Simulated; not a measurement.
The numbers below are computed, except where a source is named.
All-electron atom: At4+ in [Hg] 6p1. Code: a radial shooting solver on a logarithmic mesh with Libxc functionals. Model: scalar-relativistic Kohn-Sham, LDA (Slater exchange, Perdew-Wang correlation), spin-unpolarised, spherical densities, point nucleus.

Local quantities along the radius. ELF = 1/(1 + alpha^2) is the electron localisation function; alpha = (tau - tau_W)/tau_unif compares the Pauli kinetic energy density with that of the uniform gas; s = |grad rho|/(2 (3 pi^2)^(1/3) rho^(4/3)) is the reduced gradient; r v_xc is r times the local exchange-correlation potential (hartree bohr). tau is taken from the large components.

r (bohr)	ELF	alpha	s	r v_xc
0.001065	1.000	0.02234	0.8966	-0.1097
0.001432	0.999	0.02522	0.7843	-0.1383
0.001925	0.999	0.02965	0.7050	-0.1732
0.002609	0.999	0.03696	0.6526	-0.2161
0.003508	0.998	0.04900	0.6264	-0.2644
0.004717	0.995	0.07076	0.6234	-0.3179
0.006342	0.987	0.1136	0.6431	-0.3736
0.008526	0.959	0.2069	0.6835	-0.4265
0.01146	0.847	0.4249	0.7289	-0.4715
0.01541	0.557	0.8914	0.7167	-0.5085
0.02072	0.341	1.392	0.5413	-0.5548
0.02786	0.432	1.147	0.3184	-0.6411
0.03776	0.684	0.6799	0.2981	-0.7647
0.05076	0.725	0.6152	0.4113	-0.8628
0.06825	0.475	1.050	0.4699	-0.9063
0.09176	0.375	1.292	0.2671	-0.9818
0.1234	0.656	0.7245	0.2415	-1.144
0.1659	0.638	0.7532	0.4371	-1.209
0.223	0.295	1.547	0.3528	-1.182
0.2998	0.590	0.8339	0.1679	-1.362
0.4031	0.697	0.6600	0.3959	-1.456
0.5463	0.369	1.308	0.5626	-1.297
0.7345	0.467	1.069	0.3490	-1.261
0.9875	0.666	0.7089	0.4899	-1.278
1.328	0.483	1.034	0.7436	-1.142
1.785	0.374	1.294	0.9894	-0.9596
2.4	0.387	1.258	1.623	-0.7615
3.226	0.161	2.285	3.679	-0.5097
4.338	0.008	11.07	11.55	-0.2571
5.832	0.000	134.1	55.47	-0.08526

On this mesh the ELF has minima near r = 0.021, 0.079, 0.22, 0.63 bohr, which separate the shells, and maxima near 0.044 (0.74), 0.14 (0.71), 0.35 (0.71), 0.99 (0.67), 2.1 (0.39).

Run time: the run behind this took 0.15 s of wall time on one thread (processor not recorded).
